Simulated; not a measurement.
Minus the highest occupied eigenvalue as an estimate of the ionisation energy, Ra60+ to Ra79+. The LB94 potential has the -1/r tail that LDA and GGA lack but no energy functional. Calculated with a radial shooting solver on a logarithmic mesh with Libxc functionals: non-relativistic Kohn-Sham, LB94 model potential, spin-polarised, spherical densities, point nucleus; open shells are filled with parallel spins first (spin-orbit coupling, left out, can overturn this in heavy ions); relativity is left out, which matters for an element this heavy.

species  configuration     HOMO  -e(HOMO) (eV)  <r> (bohr)  IE, NIST (eV)    kind
Ra60+        [Ar] 3d10       3d         6563.0       0.144           6565  theory
Ra61+         [Ar] 3d9  3d down         6720.5       0.143           6718  theory
Ra62+         [Ar] 3d8  3d down         6879.1       0.142           6881  theory
Ra63+         [Ar] 3d7  3d down         7038.6       0.141           7056  theory
Ra64+         [Ar] 3d6  3d down         7198.9       0.140           7222  theory
Ra65+         [Ar] 3d5    3d up         7394.9       0.140           7380  theory
Ra66+         [Ar] 3d4    3d up         7560.1       0.139           7720  theory
Ra67+         [Ar] 3d3    3d up         7726.2       0.138           7890  theory
Ra68+         [Ar] 3d2    3d up         7893.4       0.137           8080  theory
Ra69+         [Ar] 3d1    3d up         8061.2       0.136           8250  theory
Ra70+             [Ar]       3p         8520.5       0.158           8730  theory
Ra71+     [Ne] 3s2 3p5  3p down         8665.5       0.158           8880  theory
Ra72+     [Ne] 3s2 3p4  3p down         8810.5       0.157           9040  theory
Ra73+     [Ne] 3s2 3p3    3p up         8979.9       0.157           9200  theory
Ra74+     [Ne] 3s2 3p2    3p up         9127.4       0.156          10190  theory
Ra75+     [Ne] 3s2 3p1    3p up         9274.9       0.155          10360  theory
Ra76+         [Ne] 3s2       3s         9576.7       0.165          10720  theory
Ra77+         [Ne] 3s1    3s up         9723.7       0.164          10890  theory
Ra78+             [Ne]       2p          22466      0.0598          22900  theory
Ra79+     [He] 2s2 2p5  2p down          22848      0.0595          23300  theory

Reference values: NIST Atomic Spectra Database (exp. = measured, semi-emp. = semi-empirical, theory = theoretical value adopted there). Relativity is left out here, which matters for elements this heavy. Open shells are spherical and high-spin; term and fine-structure splittings are not resolved. For the highly charged ions the gap to NIST does not measure LB94 alone. Relativity, which these runs lack, binds the s electron of Ra77+ more strongly by about 1000 eV (Dirac minus Schroedinger energy of a one-electron ion with the same level; inner penetration adds to it), while NIST minus -e(HOMO) is 1166.3 eV. Steps in the NIST column where removal passes from j = l + 1/2 to j = l - 1/2 have no counterpart in these runs.

Run times: 20 timed runs behind this needed 0.11 to 0.21 s of wall time each (median 0.17 s), on one thread (processor not recorded).
